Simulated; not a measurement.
Reactions of C$_{5}$H$_{12}$AlCl, SMILES `CC(C)(C)[CH2][AlH][Cl]`.

Calculated with an electronic-structure code (gas phase, PBE0-D4/def2-TZVP geometries, no zero-point term in ΔE). CBS: MP2 limit from def2 TZ/QZ plus the TZ coupled-cluster correction, frozen cores. This one scheme is used for every species. DFT in def2-TZVPP. Elements past krypton have def2 core potentials. For In outer-core shells are correlated without core-valence functions, which leaves a few kJ/mol of doubt a bond. One conformer a species, not always the lowest.

```csv
reaction,CCSD(T)/CBS(def2) (kJ/mol)
`CC(C)(C)[CH2][AlH][Cl]` + `[SiH3]N[SiH3]` → `[SiH3][N]([SiH3])[AlH][Cl]` + `CC(C)(C)C`,-119
`CC(C)(C)[CH2][AlH][Cl]` + `OBS` → `SB[O][AlH][Cl]` + `CC(C)(C)C`,?
`CC(C)(C)[CH2][AlH][Cl]` + CH₃SH → `C[S][AlH][Cl]` + `CC(C)(C)C`,-120
`CC(C)(C)[CH2][AlH][Cl]` + `[NH2][InH2]` → `CC(C)(C)[NH][InH2]` + `[CH3][AlH][Cl]`,6
`CC(C)(C)[CH2][AlH][Cl]` + `C=CN[SiH3]` → `C=CN([SiH3])C(C)(C)C` + `[CH3][AlH][Cl]`,21
```

Question: Fill in the missing values. (Best estimate.)

Answer: The calculation gave: `CC(C)(C)[CH2][AlH][Cl]` + `OBS` → `SB[O][AlH][Cl]` + `CC(C)(C)C`: -155.1 kJ/mol.

Largest T1 diagnostic: 0.016, for `[NH2][InH2]`.

Wall-clock times of runs on species here: PBE0-D4/def2-TZVP vibrational analysis (9 runs), 7.5 s to 3.2 min each. They ran on 2 to 4 threads of various AMD EPYC, Arm Neoverse and Intel Xeon processors (where recorded), plus one NVIDIA H100 GPU for 2 of the runs. Some shared hosts and GPUs; development build.
